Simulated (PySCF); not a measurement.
C5H13ClOSi2.
Geometry (GFN2-xTB, Å), atoms numbered from 1 in this order:
```xyz
22
C5H13ClOSi2 angstrom
C     -3.198   -0.332    0.506
C     -1.813   -0.774    0.060
O     -0.929    0.296    0.289
C      0.405    0.149    0.009
C      1.098    1.295   -0.010
Si     0.180    2.909    0.265
Si     1.160   -1.569   -0.226
C      3.027   -1.403   -0.576
Cl     3.262   -0.606   -2.154
H     -3.918   -1.125    0.328
H     -3.184   -0.089    1.565
H     -3.495    0.556   -0.047
H     -1.822   -1.035   -1.007
H     -1.494   -1.662    0.625
H      2.160    1.266   -0.186
H     -0.426    2.923    1.599
H     -0.859    3.075   -0.754
H      1.154    4.002    0.158
H      1.042   -2.379    0.998
H      0.571   -2.293   -1.358
H      3.561   -0.811    0.162
H      3.507   -2.375   -0.646
```

Computed at PBE0/pcSseg-1 (PySCF, non-relativistic), with Q(17O) = −0.0256 b, Q(35Cl) = −0.0817 b: O3, 17O (I = 5/2): χzz = -11.12 MHz, η = 0.773; Cl9, 35Cl (I = 3/2): χzz = -78.66 MHz, η = 0.014.

Q: Find the zero-field quadrupole resonance frequencies of 17O at O3.

A: From the eigenvalues of H = χ/[4I(2I − 1)] × [3Iz² − I(I + 1) + η(Ix² − Iy²)], steps between neighbouring levels, labelled as for η = 0: ±1/2↔±3/2 2.517 MHz, ±3/2↔±5/2 3.053 MHz (ether oxygen).

Q: Where would the pure quadrupole (NQR) lines of 35Cl at Cl9 fall for the rigid, isolated species?

A: From ν = (|χ|/2)√(1 + η²/3): ν = 39.33 MHz (alkyl chlorine). For 37Cl the ratio of quadrupole moments, 0.7881, gives 31.00 MHz.

Q: Apply the simplest Townes–Dailey estimate (no s hybridisation, no π bonding), ionic character = 1 − χzz/χ0, where χ0 is the coupling for one missing p electron along the bond: −109.74 MHz for 35Cl.

A: Cl9 on C8: 1 − (-78.66)/(-109.74) = 0.28. In this model a purely covalent bond gives χ0 and a free halide ion gives zero; s hybridisation or π bonding, where present, is counted here as ionic character.

In a crystal, neighbours and librations shift these lines. GFN2-xTB bond lengths can be off by several hundredths of an ångström, more for odd bonds, and the gradients follow them. These gradients aren't converged with respect to the basis.

These values come from a run that also computed NMR shieldings. Time: 1.9 min of wall time; peak memory 1.0 GiB. Hardware: one thread, Arm Neoverse N1 (aarch64), no GPU, on a shared host.

One conformer stands for the species.
